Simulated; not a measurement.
Polarisability of the plutonium ion Pu2+, [Rn] 5f6, at imaginary frequency. All-electron calculation, scalar-relativistic Kohn-Sham, LB94 model potential, spin-polarised, spherical densities, finite nucleus; open shells are filled with parallel spins first (spin-orbit coupling, left out, can overturn this in heavy ions); Fermi nuclear charge, rms radius 5.8948 fm. Program: a radial shooting solver on a logarithmic mesh with Libxc functionals. Response by self-consistent Sternheimer equations with the Hartree and adiabatic LDA kernel, the relativistic mass of each level held fixed and spin-orbit coupling left out.

| w (hartree) | alpha1(iw) (bohr^3) |
|---|---|
| 0.00266 | 14.96 |
| 0.0143 | 14.90 |
| 0.0360 | 14.59 |
| 0.0697 | 13.76 |
| 0.118 | 12.44 |
| 0.186 | 11.03 |
| 0.280 | 9.806 |
| 0.413 | 8.687 |
| 0.605 | 7.431 |
| 0.892 | 5.894 |
| 1.35 | 4.168 |
| 2.12 | 2.543 |
| 3.59 | 1.289 |
| 6.94 | 0.4903 |
| 17.5 | 0.1110 |

Static values: alpha1 = 14.96 bohr^3 (2.217 angstrom^3; uncoupled 39.17).

Timing: the run behind this took 2.4 s of wall time on one thread (processor not recorded).
